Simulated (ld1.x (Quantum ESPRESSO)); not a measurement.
# Logarithmic derivatives: einsteinium (Es), ultrasoft

einsteinium (Es), ultrasoft, made with ld1.x (Quantum ESPRESSO) 7.5 (LDA (PZ), scalar-relativistic). Core [Xe] 4f14 5d10 5f10, reference 6s2 6p6 6d1 7s1 7p0 (charge +1). Waves: 6s (bound): rcut 2.05, rcutus 2.30 bohr; 7s (bound): rcut 2.05, rcutus 2.30 bohr; 6p (bound): rcut 2.10, rcutus 2.35 bohr; 7p (bound, empty): rcut 2.10, rcutus 2.35 bohr; 6d (bound): rcut 2.70, rcutus 3.30 bohr; 6d channel at 1.05 Ry: rcut 2.70, rcutus 3.30 bohr. Local part: all-electron potential smoothed inside 3.20 bohr (lloc = -1). Core correction: a·sin(br)/r model core inside 1.85 bohr. Augmentation charge: PSQ, radius 2.15 bohr.

The phase is arctan(r·u′/u) with u = r·R(r), unwrapped; energies in Ry, scanned from -7 to 5 Ry. A pole is an energy at which the radial function vanishes at the test radius. The pseudo phase is shifted by a multiple of π to meet the all-electron one at the reference energy, and phase errors are pseudo minus all-electron; the curves can meet again beyond the range given. Levels narrower than the energy grid can be missing from the lists of poles.

```tsv
channel	radius (bohr)	reference energy (Ry)	poles, all-electron	poles, pseudo	unbroken range about the reference energy with phases within 0.05 rad	phase error 1 Ry above the reference energy (rad)
s	3.62	-0.78	0.10, 4.93	0.10, 4.60	below 1.9	-0.000
p	3.62	-0.42	-2.51, 1.35	-2.51, 1.35	below 3.5	+0.000
d	3.62	-0.58	-0.23, 3.32	-0.23, 3.70	below 4.2	+0.002
```

Phases in the p channel:

```csv
E (Ry),all-electron,pseudo
-7.00,1.459,1.459
-6.48,1.454,1.454
-5.96,1.448,1.448
-5.44,1.441,1.441
-4.92,1.433,1.433
-4.40,1.422,1.422
-3.88,1.409,1.409
-3.36,1.389,1.389
-2.84,1.345,1.345
-2.32,-1.742,-1.742
-1.80,-1.815,-1.815
-1.28,-1.901,-1.901
-0.76,-2.112,-2.112
-0.24,-3.172,-3.172
0.28,-4.370,-4.370
0.80,-4.609,-4.609
1.32,-4.707,-4.707
1.84,-4.774,-4.775
2.36,-4.843,-4.844
2.88,-4.952,-4.955
3.40,-5.274,-5.298
3.92,-6.945,-7.029
4.44,-7.574,-7.595
4.96,-7.714,-7.726
```

The run behind this took 1.3 s (wall time) on one thread (processor not recorded).
